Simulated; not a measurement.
One elementary step

Start structure (CH₄BFO, closed shell), relaxed at PBE0-D4/def2-TZVP:

| atom | x (Å) | y (Å) | z (Å) |
| --- | --- | --- | --- |
| B1 | -0.0029 | -0.2053 | -0.5160 |
| F2 | 0.9185 | -0.8968 | -1.2054 |
| O3 | -1.1739 | 0.0792 | -1.1310 |
| H4 | -1.2147 | -0.2604 | -2.0303 |
| C5 | 0.2962 | 0.2432 | 0.9461 |
| H6 | -0.5340 | 0.7883 | 1.3942 |
| H7 | 1.1871 | 0.8778 | 0.9722 |
| H8 | 0.5237 | -0.6260 | 1.5703 |

The step: CH₄BFO ([CH3][B]([OH])[F]) → CH₃BO ([CH3][B][O]) + HF; bonds formed: F2–H4; bonds broken: B1–F2, O3–H4. Basis: def2-TZVPP and def2-QZVPP; cores frozen in the correlated methods. Extrapolation: Hartree–Fock as exp(−7.88 √X), correlation as X^−2.97. Energies below are by CCSD(T) at an estimated basis limit (MP2 extrapolated from triple and quadruple zeta, plus CCSD(T) − MP2 in triple zeta).

(1) What are the electronic barrier and the energy of the step, from the start structure to the end structure? (To be estimated.)

T1 diagnostic: at most 0.015.

## Answers

(1) By the calculation: Barrier 2.481 eV; step energy 1.523 eV (uphill); reverse barrier, their difference, 0.958 eV. Barrier and step energy count from the start structure, the reverse barrier from the end structure.

The saddle point: One imaginary mode of 1110i cm⁻¹.
| pair | start (Å) | saddle (Å) | end (Å) |
| --- | --- | --- | --- |
| F2–H4 | 2.37 | 1.10 | 0.94 |
| B1–F2 | 1.34 | 1.78 | 3.81 |
| O3–H4 | 0.96 | 1.34 | 1.69 |

Zero-point energy (harmonic, PBE0-D4): ZPE is 1.596 eV at the start and 1.436 eV at the saddle, so the barrier goes from 2.481 to 2.321 eV.

Labels in which every atom is bracketed show which atoms are joined, not bond orders.

For scale, one of the runs: CCSD(T)/def2-TZVPP, 180 basis functions, launched by `dft run in.yaml --threads 2 --pin off --events-out ev --progress --plain --max-ram 4352MiB`. Time: 51 s of wall clock on 2 CPU threads of an Arm Neoverse V1; the host was shared. Peak host memory: 1.9 GiB.
